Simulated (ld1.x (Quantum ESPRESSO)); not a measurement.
**Which change was made? (Ra, TM)**

| Item | Value |
| --- | --- |
| Element | radium |
| Generator | ld1.x (Quantum ESPRESSO) 7.5 |
| Type | norm-conserving Troullier–Martins (Kleinman–Bylander form) |
| Functional | PBEsol |
| Relativity | fully relativistic |
| Frozen core | [Xe] 4f14 5d10 |
| Valence charge | 10 |
| Reference configuration | 6s2 6p6 6d0.5 7s1.5 7p0 |
| Partial waves | 6s (bound): rc 1.80 bohr; 6d (bound): rc 4.20 bohr; 6p (bound): rc 2.50 bohr |
| Local potential | the p channel |
| Core correction | none |

Open shells are filled in proportion to 2j + 1 (rel_dist='average').

Occupied shells without a wave of their own: 7s. They enter only through the test configuration that unscreens the potential.

Cutoffs, loose and tight: the cutoffs (Ry, on a coarse ladder) from which the occupation-weighted sum of valence levels, in a spherical-Bessel basis at the reference potential, stays within 10 and 1 mRy of its value at 400 Ry. They do not see the model core or the augmentation charge, which bear on the density cutoff. Test errors are all-electron minus pseudo excitation energies from the reference, over the configurations 6s2 6p6 6d0 7s2 7p0; 6s2 6p6 6d0 7s1 7p0; 6s2 6p6 6d0 7s0 7p0; 6s2 6p6 6d0 7s0 7p1; 6s2 6p6 6d0 7s0 7p2; 6s2 6p6 6d1 7s1 7p0; 6s2 6p6 6d0 7s1 7p1; variants that change the core or the reference have their own tests. The largest error is taken over the tests solved by every variant that gives reliable tests at all, those not shown here included: 6s2 6p6 6d0 7s0 7p0; 6s2 6p6 6d0 7s1 7p0; 6s2 6p6 6d0 7s2 7p0; 6s2 6p6 6d1 7s1 7p0.

The base gives: outcome: generated, misses its reference levels by 4.02 eV; bound ghosts: not determined; largest test error (meV): -707.

Question: After one change the result is: outcome: generated, misses its reference levels by 3.21 eV; bound ghosts: not determined; largest test error (meV): no test is counted, since the test run did not reproduce the reference configuration. Which change was it?
A. reference 6s2 6p6 6d0 7s2 7p0
B. scalar-relativistic
C. all radii scaled by about 0.97 (s 1.74, p 2.42, d 4.06 bohr)
D. type TM semilocal; scalar-relativistic; local potential the d channel

Answer: D. The others give: reference 6s2 6p6 6d0 7s2 7p0 → outcome: generated, misses its reference levels by 4.04 eV; bound ghosts: not determined; largest test error (meV): -938 over the solved tests; 2 of 7 tests not solved or not reliable | all radii scaled by about 0.97 (s 1.74, p 2.42, d 4.06 bohr) → outcome: generated, misses its reference levels by 4.03 eV; bound ghosts: not determined; largest test error (meV): -440 | scalar-relativistic → outcome: generated, misses its reference levels by 0.22 eV; cutoff, loose: 40 Ry; cutoff, tight: 70 Ry; bound ghosts: none; largest test error (meV): -654.

Time and hardware: 5 timed runs behind this needed 7.7 to 12 s of wall time each (median 8.9 s), on one thread (processor not recorded).
